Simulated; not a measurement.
Fl I, 114 electrons, occupied as [Rn] 5f14 6d10 7s2 7p2 (a chosen configuration; the ground configuration is not known). Method: Dirac Kohn-Sham, SOGGA, spin-unpolarised, spherical densities, finite nucleus; open shells fill j = l - 1/2 first; Fermi nuclear charge, rms radius 6.1 fm (estimated from 0.836 A^(1/3) + 0.57 fm); computed with a radial shooting solver on a logarithmic mesh with Libxc functionals.

Spin-orbit splittings of the eigenvalues, e(l+1/2) - e(l-1/2), with zeta = 2 splitting/(2l+1) and mean radii in bohr:

2p: occ. 6; splitting (eV) 12010; zeta (eV) 8005; <r> j=l-1/2 0.02993; <r> j=l+1/2 0.04369
3p: occ. 6; splitting (eV) 2911; zeta (eV) 1941; <r> j=l-1/2 0.09525; <r> j=l+1/2 0.1198
3d: occ. 10; splitting (eV) 485.8; zeta (eV) 194.3; <r> j=l-1/2 0.1020; <r> j=l+1/2 0.1086
4p: occ. 6; splitting (eV) 834.3; zeta (eV) 556.2; <r> j=l-1/2 0.2170; <r> j=l+1/2 0.2616
4d: occ. 10; splitting (eV) 132.0; zeta (eV) 52.80; <r> j=l-1/2 0.2527; <r> j=l+1/2 0.2644
4f: occ. 14; splitting (eV) 39.07; zeta (eV) 11.16; <r> j=l-1/2 0.2434; <r> j=l+1/2 0.2488
5p: occ. 6; splitting (eV) 242.2; zeta (eV) 161.4; <r> j=l-1/2 0.4436; <r> j=l+1/2 0.5303
5d: occ. 10; splitting (eV) 33.84; zeta (eV) 13.53; <r> j=l-1/2 0.5584; <r> j=l+1/2 0.5838
5f: occ. 14; splitting (eV) 7.374; zeta (eV) 2.107; <r> j=l-1/2 0.6668; <r> j=l+1/2 0.6826
6p: occ. 6; splitting (eV) 52.61; zeta (eV) 35.07; <r> j=l-1/2 0.9398; <r> j=l+1/2 1.167
6d: occ. 10; splitting (eV) 4.269; zeta (eV) 1.708; <r> j=l-1/2 1.497; <r> j=l+1/2 1.618
7p: occ. 2; splitting (eV) 3.575; zeta (eV) 2.383; <r> j=l-1/2 2.806; <r> j=l+1/2 4.423

Run time: the calculation behind this needed 0.26 s (wall time) on one thread (processor not recorded).
